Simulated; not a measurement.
Ni, 28 electrons, occupied as [Ar] 3d9.5 4s0.5 (fractional occupations, a model configuration). Method: scalar-relativistic Kohn-Sham, SCAN, spin-unpolarised, spherical densities, finite nucleus; meta-GGA in the generalised Kohn-Sham scheme; Fermi nuclear charge, rms radius 3.7757 fm; computed with a radial shooting solver on a logarithmic mesh with Libxc functionals.

X-ray form factor f0, the Fourier transform of the density (f0(0) = 28):

sin(theta)/lambda (1/angstrom)  f0 (electrons)
0.05                                    27.453
0.1                                     26.076
0.15                                    24.315
0.2                                     22.445
0.25                                    20.586
0.3                                     18.798
0.4                                     15.570
0.5                                     12.926
0.6                                     10.888
0.8                                      8.302
1                                        6.947
1.25                                     5.940
1.5                                      5.124
2                                        3.636

Timing: the run behind this took 0.16 s on one thread (processor not recorded).
